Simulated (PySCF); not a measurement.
A species of formula C5H14SSi has this rotational fingerprint, computed with PBE0/pcSseg-1 in PySCF (dipole) on a GFN2-xTB geometry, gas phase:

* Rotational constants: A = 3523, B = 844.0, C = 810.7 MHz
* Dipole components: |μa| = 0.35 D, |μb| = 1.48 D, |μc| = 0.00 D
* Inertial defect: -118.87 u·Å²
* κ: -0.98

Task: Which structure is it? (One computed conformer of each.)
A. `[CH3:1][C:2]([CH3:3])([CH3:4])[CH2:5][S:6][SiH3:7]` with C2–C5–S6–Si7 180°
B. `[CH3:1][SiH2:2][CH2:3][C@H:4]([CH3:5])[CH2:6][SH:7]` with C1–Si2–C3–C4 -48°, Si2–C3–C4–C5 -63°, C3–C4–C6–S7 -173°, C4–C6–S7–H 61°
C. `[CH3:1][CH2:2][C@H:3]([CH2:4][SiH3:5])[S:6][CH3:7]` with C1–C2–C3–C4 -175°, C2–C3–C4–Si5 74°, C2–C3–S6–C7 64°
D. `[CH3:1][CH2:2][SiH:3]([CH2:4][CH3:5])[S:6][CH3:7]` with C1–C2–Si3–C4 -56°, C2–Si3–C4–C5 -174°, C2–Si3–S6–C7 -55°

Result: A. It is CC(C)(C)CS[SiH3], a near-prolate asymmetric top, point group Cs. The candidates at the same level (rigid rotor, commonest isotopes):

| SMILES | A (MHz) | B (MHz) | C (MHz) | μa (D) | μb (D) | μc (D) | Δ (u·Å²) | point group | rotor |
| --- | --- | --- | --- | --- | --- | --- | --- | --- | --- |
| CC[SiH](CC)SC | 1676 | 1386 | 812.4 | 1.10 | 1.34 | 0.34 | -43.94 | C1 | asymmetric top |
| CC(C)(C)CS[SiH3] | 3523 | 844.0 | 810.7 | 0.35 | 1.48 | 0.00 | -118.87 | Cs | near-prolate asymmetric top |
| C[SiH2]C[C@H](C)CS | 3689 | 679.8 | 663.4 | 1.27 | 0.34 | 0.79 | -118.59 | C1 | near-prolate asymmetric top |
| CC[C@H](C[SiH3])SC | 2248 | 1019 | 807.4 | 0.37 | 0.12 | 1.51 | -94.90 | C1 | asymmetric top |

`CC[C@H](C[SiH3])SC` has A 36 % too low; `C[SiH2]C[C@H](C)CS` has B 19 % too low; `CC[SiH](CC)SC` has B 64 % too high. In the right answer the mirror of this Cs structure is the ab plane, so μc vanishes by symmetry. No structure here is proved a minimum.

Cost: 4 timed runs behind this (PBE0/pcSseg-1 NMR shielding; inputs of 21 atoms) took 29 to 81 s of wall time each, on one thread of various Arm Neoverse and Intel Xeon processors. The hosts were shared with other jobs.
